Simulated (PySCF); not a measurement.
C2H5Zn, doublet, geometry from GFN2-xTB (such geometries of metal compounds can be far from the true shape) (the spin is typed, not shown lowest).

The PySCF input:
```python
from pyscf import gto, scf, dft

mol = gto.M(
    atom='''
Zn    0.440327    0.700161    0.500501
C    -0.026347   -1.212569   -0.538989
C    -1.416472   -1.153775   -1.132365
H     0.055746   -2.012509    0.196348
H     0.727547   -1.356421   -1.312497
H    -1.502264   -0.348184   -1.862071
H    -2.170970   -1.001250   -0.360176
H    -1.662964   -2.088402   -1.648515
''',
    basis='6-31g*',
    charge=0,
    spin=1,
    verbose=4,
)

mf = dft.UKS(mol)
mf.xc = 'pbe0'
mf.disp = 'd3zero'
mf.kernel()
```

### Question
What <S^2> does PBE0-D3ZERO/6-31G* run with PySCF give?

### Answer
0.761

### Question
Predict the HOMO energy from PBE0-D3ZERO/6-31G*.

### Answer
-4.81 eV

These values belong to the state on which the SCF converged, which isn't shown to be the lowest.
